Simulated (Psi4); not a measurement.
The Psi4 input:
```
memory 2 GB

molecule {
0 2
  C     0.00052334    0.46021569    0.46078947
  F    -0.00116407   -0.45465534   -0.50735425
  H    -0.95081668    0.65452567    0.91257266
  H     0.95815328    0.67607827    0.88887881
}

set basis 6-31g*
set reference uhf

energy('mp2')
print_variables()
```

What is the computed nuclear repulsion energy (Psi4 with MP2/6-31G*)?

32.3360 Eh

What total energy does MP2/6-31G* give?

-138.6851 Eh

Give the number of basis functions at the level MP2/6-31G*.

34

Predict the SCF-reference <S^2> from MP2/6-31G*.

0.761

These values belong to the state on which the SCF converged, which isn't shown to be the lowest.
